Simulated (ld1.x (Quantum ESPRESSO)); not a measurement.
Ag (Z = 47): excitation energies, all-electron against RRKJ

* Element: silver (Ag)
* Generator: ld1.x (Quantum ESPRESSO) 7.5
* Type: norm-conserving RRKJ (Kleinman–Bylander form)
* Functional: PBEsol
* Relativity: scalar-relativistic
* Frozen core: [Ar] 3d10
* Valence charge: 19
* Reference configuration: 4s2 4p6 4d10 5s1 5p0
* Partial waves: 4s (bound): rc 1.15 bohr; 4p (bound): rc 1.25 bohr; 4d (bound): rc 1.60 bohr; 4f channel at 0.4 Ry: rc 1.25 bohr
* Local potential: all-electron potential smoothed inside 0.90 bohr (lloc = -2)
* Core correction: a·sin(br)/r model core inside 1.15 bohr
* rho0: 0.005

Occupied shells without a wave of their own: 5s. They enter only through the test configuration that unscreens the potential, and ld1.x also counts them in the model core charge.

Energies are relative to the spin-unpolarised reference configuration 4s2 4p6 4d10 5s1 5p0; without spin polarisation the order of configurations can differ from experiment.

ld1.x takes every shell without a wave as core, so the model core holds the 5s electrons as well and exchange and correlation see them twice. This cancels in the reference configuration, but the file is broken for other ones, and its errors say nothing about a proper core correction.

| valence configuration | charge | ΔE all-electron (eV) | error AE − PS (meV) |
| --- | --- | --- | --- |
| 4s2 4p6 4d10 5s0 5p0 | +1 | 7.745 | -362 |
| 4s2 4p6 4d9 5s0 5p0 | +2 | 29.859 | -648 |
| 4s2 4p6 4d8 5s0 5p0 | +3 | 66.041 | -967 |
| 4s2 4p6 4d7 5s0 5p0 | +4 | 117.735 | -1279 |
| 4s2 4p6 4d9 5s1 5p1 | 0 | 8.607 | +7.2 |
| 4s1 4p6 4d10 5s1 5p0 | +1 | 101.972 | -102 |
| 4s2 4p6 4d9 5s2 5p0 | 0 | 4.051 | +226 |

Levels in the configuration 4s2 4p6 4d9 5s1 5p1:

```tsv
level	all-electron (eV)	pseudo (eV)
4s	-100.965	-100.856
4p	-64.358	-64.257
4d	-12.518	-12.432
5s	-6.790	-6.965
5p	-2.083	-2.004
```

ld1.x printed “convergence not achieved” for 2 of the counted tests; their residual had stalled under 1e-8, short of the target of 1e-14.

Timing: the calculation behind this took 2.9 s of wall time on one thread (processor not recorded).
